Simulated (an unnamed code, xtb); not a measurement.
A geometry optimisation of CH8Si2Sn with r2SCAN-D4/def2-SVP

The starting geometry of this gas-phase singlet was built from a drawn formula by distance geometry and a force field; its bonds are those of `[CH][SiH2][SnH2][SiH3]`.

```yaml
atoms:
  - { symbol: C, position_ang: [1.6112, 0.1431, -0.9916] }
  - { symbol: Si, position_ang: [2.2915, 0.9200, 0.5262] }
  - { symbol: Si, position_ang: [-0.3765, -1.3187, 2.5720] }
  - { symbol: Sn, position_ang: [2.0208, -0.6657, 2.4248] }
  - { symbol: H, position_ang: [0.5028, -0.1310, -0.8512] }
  - { symbol: H, position_ang: [3.7444, 1.2206, 0.3269] }
  - { symbol: H, position_ang: [1.5378, 2.1586, 0.8283] }
  - { symbol: H, position_ang: [3.0052, -2.1207, 2.1405] }
  - { symbol: H, position_ang: [2.5516, 0.0568, 3.9321] }
  - { symbol: H, position_ang: [-1.1973, -0.1929, 2.8789] }
  - { symbol: H, position_ang: [-0.8059, -1.9748, 1.3159] }
  - { symbol: H, position_ang: [-0.5557, -2.3328, 3.6948] }
```

Question: Predict what becomes of its bonds when it is optimised with r2SCAN-D4/def2-SVP.

Answer: It rearranges to `[SiH2]=[CH][SnH2][SiH3]`. Contacts that open: Si2–Sn4 (2.49 → 3.41 Å). Contacts that close: C1–Sn4 (3.53 → 2.13 Å).

The energy falls by 2.92 eV over 28 steps:

```csv
step,E − E(last) (eV)
1,2.925
4,2.258
7,1.378
10,0.669
13,0.243
16,0.035
19,0.006
22,0.001
25,0.000
28,0.000
```

Final geometry (Å):

```csv
atom,x (Å),y (Å),z (Å)
C,1.7687,0.1647,0.2913
Si,2.4256,1.7479,0.2747
Si,-0.5774,-1.6262,2.7772
Sn,1.8217,-1.1484,1.9691
H,1.2615,-0.2114,-0.6075
H,3.1226,2.3218,1.4550
H,2.3578,2.6645,-0.8963
H,2.6095,-2.6135,1.5295
H,2.7419,-0.3793,3.1997
H,-1.2247,-0.3603,3.2398
H,-1.3922,-2.1914,1.6576
H,-0.5852,-2.6057,3.9076
```

From the same start GFN2-xTB reaches the same bonding as this run.

No frequencies were run, so the end isn't proven a minimum. Atoms past krypton carry core potentials, without spin–orbit terms. Run with the unnamed code, 41 s on 2 threads of Intel(R) Xeon(R) 6975P-C (Granite Rapids), on a shared host.
